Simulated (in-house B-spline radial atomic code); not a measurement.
A calculation on Og5+: its settings, and results tabulated from the run. Level of theory: scalar-relativistic (X2C) BHandHLYP, spin-polarised, spherical fractional occupations, Fermi nucleus of rms radius 6.13519 fm; calculated with a radial B-spline atomic code at the basis-set limit.

Command:
```bash
python run_scf.py task.json out
```
Settings (nuclear radius in fm, mass in u):
```
Z                118
configuration    [Rn] 5f14 6d10 7s2 7p1
hamiltonian      x2c
method           bhandhlyp
spin_polarised   True
nucleus          fermi
rms_radius       6.13519
atomic_mass      295.21618
speed_of_light   137.035999084
```

Output (hartree, bohr):
```
 radial grid: 73 intervals, B-splines of order 8, outer radius 42.9825 bohr

 iter        energy (Eh)    residual
    1      -54297.040788    4.01e+00
    2      -54314.976326    3.68e-01
    3      -54317.289338    1.65e-01
    4      -54317.495676    6.78e-02
    5      -54317.520027    1.65e-02
    6      -54317.522789    1.89e-03
    7      -54317.522839    7.61e-04
    8      -54317.522853    2.50e-05
    9      -54317.522853    1.47e-06
   10      -54317.522853    1.42e-07

 total energy                    -54317.52285
 kinetic                           82802.8678
 electron-nucleus                -155166.6550
 Hartree                           18844.5941
 exact exchange                     -391.4526
 exchange-correlation               -406.8773

 orbital      occ     eigenvalue          <r>       <r^2>       <1/r>       r_max
 1s up      1.000     -8153.0090   0.00772051 9.32149e-05     279.267     0.00334
 1s down    1.000     -8153.0078    0.0077205 9.32148e-05     279.267     0.00334
 2s up      1.000     -1710.6383    0.0357175  0.00159183     71.3384     0.03037
 2s down    1.000     -1710.6378    0.0357175  0.00159183     71.3384     0.03037
 2p up      3.000     -1258.6114      0.03736  0.00174361      35.753     0.02818
 2p down    3.000     -1258.6103      0.03736  0.00174361      35.753     0.02818
 3s up      1.000      -468.6297    0.0966109   0.0108766     23.1944     0.09014
 3s down    1.000      -468.6287     0.096611   0.0108767     23.1944     0.09014
 3p up      3.000      -348.4187     0.107019   0.0134492     14.0706     0.09924
 3p down    3.000      -348.4175      0.10702   0.0134493     14.0705     0.09924
 3d up      5.000      -273.2136     0.101349   0.0120077      11.828      0.0837
 3d down    5.000      -273.2131     0.101349   0.0120076      11.828      0.0837
 4s up      1.000      -140.5580     0.207842   0.0490436     9.35898      0.2009
 4s down    1.000      -140.5565     0.207843   0.0490439     9.35891      0.2009
 4p up      3.000      -101.4380     0.235357   0.0631623     6.36652      0.2269
 4p down    3.000      -101.4364     0.235359   0.0631629     6.36646      0.2269
 4d up      5.000       -73.2107     0.246527   0.0699432     5.43517      0.2328
 4d down    5.000       -73.2098     0.246526   0.0699426     5.43519      0.2328
 5s up      1.000       -40.7446     0.408727    0.187115     4.17248      0.3984
 5s down    1.000       -40.7417     0.408738    0.187125     4.17234      0.3984
 5p up      3.000       -27.4483     0.473963     0.25225     3.03211      0.4584
 5p down    3.000       -27.4457     0.473974    0.252259     3.03195      0.4584
 4f up      7.000       -49.8200     0.233103   0.0624434     5.00624      0.1951
 4f down    7.000       -49.8193     0.233102   0.0624429     5.00625      0.1951
 5d up      5.000       -16.9797     0.535908    0.324943     2.52837      0.5073
 5d down    5.000       -16.9778     0.535872    0.324901     2.52856      0.5073
 6s up      1.000       -10.4691     0.808995     0.72861     1.86453      0.7726
 6s down    1.000       -10.4613     0.809236    0.729099     1.86411      0.7727
 6p up      3.000        -6.4860      0.99189     1.09739     1.36008       0.928
 6p down    3.000        -6.4797     0.992062     1.09755      1.3594      0.9284
 5f up      7.000        -7.9457     0.612242    0.431734      2.1088      0.5468
 5f down    7.000        -7.9437     0.612208    0.431691     2.10894      0.5468
 6d up      5.000        -3.3674      1.27717     1.83468     1.01696       1.145
 6d down    5.000        -3.3581      1.27234     1.81975     1.02073       1.143
 7s up      1.000        -2.9422      1.71531     3.26333    0.793424         1.6
 7s down    1.000        -2.8958       1.7058     3.22976    0.800948       1.592
 7p up      1.000        -1.8772      2.22019      5.4589    0.574746       2.058
```


Caution: exact exchange at fractional occupations of open shells leaves self-interaction of up to several eV.

One-electron X2C: radii and densities carry no picture-change correction, so inner-shell <1/r> comes out high (for 1s by about 2 % at Z = 33, 5 % at 54, 10 % at 75, 30 % at 118) and <r> low.

Run time: the calculation behind this took 0.28 s (wall time) on one thread (processor not recorded).
